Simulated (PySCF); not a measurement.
[Ce(C4H4)H2]− at several levels of theory

Computed with PySCF 2.14.0 (density fitting, no spin-orbit coupling) at the geometry relaxed with TPSS:

```xyz
11
[Ce(C4H4)H2]− (singlet in the valence; each metal's 4f electrons, 1 of them, lie in its core potential, out of spins and levels)
Ce    0.1837    0.0000   -0.6713
C     0.6969    0.7550    1.7116
C    -0.7702    0.7078    1.8667
C    -0.7702   -0.7078    1.8667
C     0.6969   -0.7550    1.7116
H     1.4333    1.4346    2.1649
H    -1.5702    1.4588    1.7805
H    -1.5702   -1.4588    1.7805
H     1.4333   -1.4346    2.1649
H     1.7721    0.0000   -2.3351
H    -1.9306    0.0000   -1.3932
```

```csv
level,basis,state,HOMO (eV),gap (eV),charge on Ce1 (e),population of f-type functions on Ce1 (polarisation alone where 4f lies in the core),dipole about the centre of mass (D),largest force component (eV/Å)
TPSS,"Ce lcecp-1-SVP with ECP47, C def2-SVP, H def2-SVP",singlet,0.23,2.10,0.40,0.03,1.29,0.01
TPSS,"Ce lcecp-1-TZVP with ECP47, C def2-TZVP, H def2-TZVP",singlet,0.15,2.10,0.77,0.04,1.02,0.24
```

In the lcecp rows the 4f levels are missing from HOMO and gap, and the state counts the valence alone.

Charges are Mulliken's, which hang on the basis. The relaxation used the grid (50, 194), these runs (75, 302) or, all-electron (x2c bases, spin-free X2C Hamiltonian), (99, 590).

Problem. Order these levels, in the first row's basis, by the HOMO–LUMO gap they give here, smallest first.
A. PBE0
B. wB97X
C. BLYP
D. B3LYP

Solution. C (1.76 eV), D (3.02 eV), A (3.49 eV), B (7.12 eV).

Problem. And their other results?

Solution. 
| level | state | HOMO (eV) | gap (eV) | charge on Ce1 (e) | population of f-type functions on Ce1 (polarisation alone where 4f lies in the core) | dipole about the centre of mass (D) | largest force component (eV/Å) |
| --- | --- | --- | --- | --- | --- | --- | --- |
| BLYP | singlet | 0.39 | 1.76 | 0.11 | 0.03 | 1.45 | 0.33 |
| PBE0 | singlet | -0.71 | 3.49 | 0.39 | 0.04 | 1.12 | 0.34 |
| wB97X | singlet | -2.81 | 7.12 | 0.40 | 0.04 | 0.89 | 0.68 |
| B3LYP | singlet | -0.49 | 3.02 | 0.29 | 0.03 | 1.20 | 0.21 |

In the first row's basis the gap widens with exact exchange: 1.8 to 2.1 eV for BLYP, TPSS (none); 3.0 to 3.5 eV for B3LYP, PBE0 (a fixed share); 7.1 eV for wB97X (rising or full at long range).

No frequency check is given that shows the relaxed geometry to be a minimum. An lcecp potential fixes the number of 4f electrons, so in runs with it no electron can move into or out of that shell.

The highest filled level of some runs lies above zero, as often for anions with such functionals and bases.

Time and hardware: 6 timed runs behind this (inputs of 11 atoms) needed 6.2 to 52 s of wall time each (median 8.2 s), on 2 threads of Intel Xeon 6975P-C (Granite Rapids). The hosts were shared with other jobs, which can slow a run.
